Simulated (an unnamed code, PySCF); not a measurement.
Gas-phase reaction R1 → P1, each structure at its B3LYP-D3(BJ)/def2-TZVP stationary point, reached from a drawn start; harmonic modes at that level show minima.
P1, CH4O2 (SMILES OCO) (charge 0, multiplicity 1, Z-matrix in Å and degrees):
```
C
H 1 1.0928
H 1 1.0928 2 109.93
O 1 1.4063 2 105.14 3 120.65
H 4 0.9650 1 108.19 2 -176.05
O 1 1.4063 2 111.93 3 -116.46
H 6 0.9650 1 108.19 2 -56.73
```
R1, CH4O2 (SMILES C=O.O) (charge 0, multiplicity 1):
```csv
atom,x (Å),y (Å),z (Å)
C,-0.0623,0.0385,1.2689
O,1.1392,0.0692,1.2778
H,-0.6251,-0.9105,1.3423
H,-0.6739,0.9552,1.1932
O,-0.2270,0.1464,-1.5472
H,-0.2538,-0.5350,-2.2267
H,0.7029,0.2360,-1.3082
```

P less R. No zero-point or thermal terms. One arrangement of each flexible species, with no search for the lowest. No counterpoise correction.

Cores are frozen in the correlated methods. CBS: X⁻³ extrapolation of the correlation energy, Hartree–Fock from the larger set.

Codes used: the unnamed code with Gaussian orbitals; PySCF for the D3/D4 terms. All values are computed, each at the level named.

Problem. Predict the reaction energy from BHLYP-D4/def2-TZVPPD.

Solution. -12.8 kcal/mol

Problem. What is the computed reaction energy (CCSD(T)/CBS(aug-cc-pVTZ, aug-cc-pVQZ))?

Solution. -11.5 kcal/mol

Problem. What is the computed reaction energy (B2PLYP/def2-TZVPPD)?

Solution. -10.1 kcal/mol
